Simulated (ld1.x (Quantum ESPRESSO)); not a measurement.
## tellurium TM: all-electron and pseudo phase curves

Te, norm-conserving Troullier–Martins (Kleinman–Bylander form), made with ld1.x (Quantum ESPRESSO) 7.5 (LDA (PZ), fully relativistic). Core [Kr], reference 4d10 5s2 5p3.75 (charge +0.25). Waves: 5s (bound): rc 1.60 bohr; 4d (bound): rc 0.85 bohr; 5p (bound): rc 1.85 bohr. Local part: the p channel. Core correction: a·sin(br)/r model core inside 0.80 bohr.

Open shells are filled in proportion to 2j + 1 (rel_dist='average').

The phase is arctan(r·u′/u) with u = r·R(r), unwrapped; energies in Ry, scanned from -5 to 5 Ry. A pole is an energy at which the radial function vanishes at the test radius. The pseudo phase is shifted by a multiple of π to meet the all-electron one at the reference energy, and phase errors are pseudo minus all-electron; the curves can meet again beyond the range given. Levels narrower than the energy grid can be missing from the lists of poles.

For each channel, where are the poles, and over which energies does the pseudopotential scatter like the atom?

| channel | radius (bohr) | reference energy (Ry) | poles, all-electron | poles, pseudo | unbroken range about the reference energy with phases within 0.05 rad | phase error 1 Ry above the reference energy (rad) |
| --- | --- | --- | --- | --- | --- | --- |
| s | 2.00 | -1.27 | 2.35 | 0.51, 4.96 | below -0.3 | -0.048 |
| p1/2 | 2.00 | -0.63 | 3.99 | 3.53 | not even at the reference energy | +0.109 |
| p3/2 | 2.00 | -0.57 | 4.45 | 3.53 | not even at the reference energy | -0.081 |
| d3/2 | 2.00 | -3.28 | -3.05 | -3.04 | -3.5 to -0.8 | +0.018 |
| d5/2 | 2.00 | -3.17 | -2.93 | -2.92 | -3.4 to -0.7 | +0.018 |

The potential misses its own reference levels by up to 0.6 eV.

Phases in the s channel:

```
E (Ry)  all-electron  pseudo
 -5.00         1.257   1.245
 -4.48         1.221   1.207
 -3.96         1.172   1.155
 -3.44         1.099   1.079
 -2.92         0.981   0.958
 -2.40         0.768   0.742
 -1.88         0.335   0.315
 -1.36        -0.377  -0.377
 -0.84        -0.924  -0.936
 -0.32        -1.196  -1.240
  0.20        -1.340  -1.442
  0.72        -1.428  -1.714
  1.24        -1.487  -3.684
  1.76        -1.531  -4.400
  2.28        -1.566  -4.530
  2.80        -1.596  -4.593
  3.32        -1.623  -4.634
  3.84        -1.647  -4.665
  4.36        -1.672  -4.689
  4.88        -1.698  -4.709
```

Timing: the run behind this took 4.9 s on one thread (processor not recorded).
